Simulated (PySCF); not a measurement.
Several orderings of computed values.

Each SMILES stands for a single optimised conformer of the isolated species, non-relativistic unless stated. Electronic properties by PySCF.

The conformers computed, where there is a choice (atom-mapped SMILES and torsion angles):
- `[CH2:1]=[N:2][Si@H:3]([F:4])[PH2:5]`: C1–N2–Si3–F4 -124°, H–P5–Si3–N2 -71°, H–P5–Si3–N2 -164°

The conformers of `C1C[C@H]2CCC[C@H]2C1` and `C#C[C@@H]1CCSC1` aren't listed.

Question: Rank by vertical ionisation energy, lowest first (ΔSCF B3LYP/def2-SVPD at PBE0-D3(BJ)/def2-SVP geometries).
A. `C1C[C@H]2CCC[C@H]2C1`
B. `[F][Ti]([F])([F])[Br]`
C. `CC1=CC=CC=CC1=O`
D. `BC#CC=C`
E. `FB(F)Cl`
F. `FB1SCCS1`

Answer: C (8.52 eV), F (9.13 eV), D (9.60 eV), A (10.42 eV), B (11.89 eV), E (12.90 eV).

Question: Rank by smallest rotational constant, highest first (PBE0-D3(BJ)/def2-SVP).
A. `Cc1cccccc1=O`
B. `C#C[CH]C` [radical]
C. `FB(F)Cl`
D. `c1ccc2c(c1)COC2`
E. `C=N[Si@H](F)P`
F. `BC#CC=C`

Answer: B (4.053 GHz), C (3.234 GHz), F (2.106 GHz), E (1.540 GHz), D (1.089 GHz), A (1.012 GHz).

Q: Give the two extremes of that set in cm⁻¹.

A: `Cc1cccccc1=O`: 0.0337 cm⁻¹; `C#C[CH]C` [doublet state]: 0.1352 cm⁻¹.

Question: Rank by HOMO energy, highest first (B3LYP/def2-SVPD at PBE0-D3(BJ)/def2-SVP geometries).
A. `FB1SCCS1`
B. `Cc1cccccc1=O`
C. `[F][Ti]([F])([F])[Br]`
D. `BC#CC=C`
E. `C1C[C@H]2CCC[C@H]2C1`
F. `CC1=C(C)SC=C1`

Answer: F (-6.17 eV), B (-6.63 eV), A (-6.94 eV), D (-7.42 eV), E (-8.39 eV), C (-9.20 eV).

Question: Rank by static isotropic polarisability, highest first (B3LYP/def2-SVPD at PBE0-D3(BJ)/def2-SVP geometries).
A. `BC#CC=C`
B. `c1ccc2c(c1)COC2`
C. `[F][Ti]([F])([F])[Br]`
D. `Cc1cccccc1=O`
E. `CC1=C(C)SC=C1`

Answer: D (103.2 au), B (93.1 au), E (89.3 au), A (73.7 au), C (56.1 au).

Question: Rank by dipole moment, highest first (B3LYP/def2-SVPD at PBE0-D3(BJ)/def2-SVP geometries).
A. `FB(F)Cl`
B. `c1(=O)c(C)ccccc1`
C. `c1ccc2c(c1)COC2`
D. `BC#CC=C`
E. `FB1SCCS1`
F. `CC1=C(C)SC=C1`

Answer: B (4.07 D), E (3.12 D), D (2.34 D), C (1.43 D), F (0.98 D), A (0.26 D).

Question: Rank by HOMO–LUMO gap, highest first (B3LYP/def2-SVPD at PBE0-D3(BJ)/def2-SVP geometries).
A. `c1ccc2COCc2c1`
B. `[C@@H]1(CSCC1)C#C`
C. `FB1SCCS1`
D. `c1ccc(C)c(=O)cc1`
E. `Cc1ccsc1C`
F. `C=CC#CB`
G. `FB(F)Cl`
H. `[F][Ti]([F])([F])[Br]`

Answer: G (9.05 eV), C (6.40 eV), B (6.21 eV), A (5.91 eV), E (5.78 eV), H (5.42 eV), F (4.65 eV), D (4.19 eV).

Wall-clock times: PBE0-D3(BJ)/def2-SVP geometry optimisation (6 runs, 4 to 17 atoms), 5.9 s to 1.7 min each; TDDFT B3LYP/def2-SVPD (9 runs, 4 to 22 atoms), 9.4 s to 15 min each. They ran on one thread of various Arm Neoverse and Intel Xeon processors (where recorded). The times give a sense of scale, and aren't a controlled comparison. Some hosts were shared with other jobs, which can slow a run.
